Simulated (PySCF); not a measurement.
Sb(Cl)2(Et) (C2H5Cl2Sb), SMILES C[CH2][Sb]([Cl])[Cl].

Coordinates come from a B3LYP-D3(BJ)/def2-SVP optimisation. The structure was generated by enumeration; whether it is a known compound was not checked. The def2 effective core potentials stand for the cores of Sb; spin–orbit coupling is left out. One conformer was computed; it need not be the lowest.

Two levels are set side by side: PBE/def2-TZVP (PySCF) and CAM-B3LYP/def2-TZVP (PySCF). Same geometry, gas phase. Differences are taken from unrounded values.

```tsv
quantity	PBE
orbital gap (eV)	3.82
highest occupied level (eV)	-6.41
lowest empty level (eV)	-2.58
dipole moment (D)	3.26
mean polarisability (bohr³)	92.7
```

These are the PBE values. What does CAM-B3LYP give? (The exact figures need the calculation; the answer reports its results.)


| quantity | CAM-B3LYP | PBE minus CAM-B3LYP |
|---|---|---|
| orbital gap (eV) | 7.91 | -4.09 |
| highest occupied level (eV) | -8.76 | 2.36 |
| lowest empty level (eV) | -0.85 | -1.73 |
| dipole moment (D) | 3.52 | -0.26 |
| mean polarisability (bohr³) | 89.5 | 3.2 |

PBE's occupied levels lie high since its potential decays too fast outside the molecule; exact exchange lowers them and widens the gap. PBE's more diffuse valence density responds more strongly to a field. Differences between two approximate levels are no errors against the true value.

Rough cost on one machine, each run with all the roots and properties that it gave: CAM-B3LYP against PBE within a factor of 2.
